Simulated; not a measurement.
The numbers below are computed, except where a source is named.
Isoelectronic series with 83 electrons, all held in the configuration [Hg] 6p3, which need not be the ground one along the series. Code: a radial shooting solver on a logarithmic mesh with Libxc functionals. Model: Dirac Kohn-Sham, LDA (Slater exchange, Perdew-Wang correlation), spin-unpolarised, spherical densities, finite nucleus; open shells are shared between the two j in proportion to 2j + 1; Fermi nuclear charge, rms radius of each element as measured or else 0.836 A^(1/3) + 0.57 fm. Total energies (hartree) and orbital eigenvalues (hartree):

ion    E (hartree)      6p3/2      6p1/2      6s1/2      5d5/2
Bi     -21563.3645   -0.15642   -0.22875   -0.53866   -0.95005
Rn3+   -23597.3728   -1.23386   -1.41406   -1.87972   -2.77428
Ac6+   -25752.5099   -2.73290   -3.05203   -3.66868   -5.15530
U9+    -28032.2974   -4.57588   -5.07103   -5.83706   -7.99843
Am12+  -30443.6249   -6.73452   -7.44947   -8.36552  -11.26779
Cf15+  -32993.4992   -9.19424  -10.18057  -11.24855  -14.94416
Md18+  -35688.1785  -11.94657  -13.26493  -14.48681  -19.01580
Rf21+  -38537.1492  -14.98625  -16.70809  -18.08601  -23.47477
Bh24+  -41551.8003  -18.30995  -20.51968  -22.05572  -28.31537
Ds27+  -44742.7806  -21.91575  -24.71301  -26.40731  -33.53355
Lv33+  -51721.2235  -29.96949  -34.32021  -36.32445  -45.08978

Cost: 11 timed runs behind this took 0.19 to 0.21 s of wall time each (median 0.2 s), on one thread (processor not recorded).
